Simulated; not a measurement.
Isolated molecules relaxed with PBE0-D4/def2-TZVP; ΔE leaves out vibrations. CCSD(T)/CBS is the MP2 limit (def2-TZVPP, def2-QZVPP) plus CCSD(T) − MP2 in def2-TZVPP, frozen cores. DFT in def2-TZVPP. Elements past krypton have def2 core potentials. For Br, I outer-core shells are correlated without core-valence functions, which leaves a few kJ/mol of doubt a bond. Scalar relativity is left out up to krypton. Each species was taken in one conformer, which may not be the lowest.

Consider the formal exchange of groups at a C–O bond: `COB(C)Br` + `CC(C)I` → `CC(C)(C)I` + `CB(O)Br`.

```tsv
level	ΔE (kcal/mol)
BLYP	-10.4
HF/def2-SVP	-11.0
```

(1) What does CCSD(T)/CBS give? (Estimate.)

Largest T1 diagnostic among the species: 0.011.

Results:

(1) The program gave: -15.4 kcal/mol. The listed levels differ from it by 5.0, 4.4 kcal/mol.

The D4 term adds −1.5 kcal/mol with B3LYP and −0.8 kcal/mol with PBE0; it sums over pairs of atoms, weighted by their polarisabilities, and B3LYP, whose exchange is more repulsive, gets the larger term. From BLYP to BHLYP (50 % exact exchange), in def2-TZVPP and without D4, ΔE moves by −1.4 kcal/mol.

B3LYP here is the variant with VWN-RPA as its local correlation; programs differ in this.

CCSD(T)/CBS has its own doubt, a few kJ/mol and more with outer-core shells, so smaller differences from it don't rank the levels.

Wall-clock times of runs on species here: PBE0-D4/def2-TZVP vibrational analysis (4 runs), 96 s to 5.1 min each. They ran on 2 to 4 threads of AMD EPYC 7R13 or Arm Neoverse V2 (where recorded), plus one NVIDIA H100 GPU for one of the runs. Some shared hosts and GPUs; development build.
